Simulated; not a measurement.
Results of a calculation; reference values are marked as such.
Correlation energies from several functionals, in hartree. Species: Ac2+ [Rn] 7s1; Cr+ [Ar] 3d5; Po4+ [Hg]. Code: a radial shooting solver on a logarithmic mesh with Libxc functionals. Model: non-relativistic Kohn-Sham, PBE, spin-polarised, spherical densities, point nucleus. Every spin shell is full or empty, so the densities are truly spherical. Functionals are evaluated on that one density, not self-consistently.

PW92: Ac2+ -9.2125; Cr+ -1.9208; Po4+ -8.5828
PZ: Ac2+ -9.2236; Cr+ -1.9105; Po4+ -8.5912
Wigner: Ac2+ -4.6895; Cr+ -1.1104; Po4+ -4.3599
Chachiyo: Ac2+ -9.1163; Cr+ -1.8838; Po4+ -8.4932
PBE: Ac2+ -5.4383; Cr+ -0.97730; Po4+ -5.0423
LYP: Ac2+ -4.7573; Cr+ -1.0069; Po4+ -4.4368
P86: Ac2+ -6.1158; Cr+ -1.1054; Po4+ -5.6637
PW91: Ac2+ -5.8345; Cr+ -1.0667; Po4+ -5.4138
AM05: Ac2+ -8.6955; Cr+ -1.7608; Po4+ -8.0977
TPSS: Ac2+ -5.4339; Cr+ -0.97965; Po4+ -5.0408
revTPSS: Ac2+ -5.4777; Cr+ -0.99751; Po4+ -5.0795
SCAN: Ac2+ -5.4759; Cr+ -0.97943; Po4+ -5.0656
r2SCAN: Ac2+ -5.4966; Cr+ -0.98609; Po4+ -5.0816
B95: Ac2+ -6.7952; Cr+ -1.1502; Po4+ -6.3019
Tao-Mo: Ac2+ -5.3214; Cr+ -0.91956; Po4+ -4.9347

Run times: 3 timed runs behind this took 0.24 to 0.45 s of wall time each, on one thread (processor not recorded).
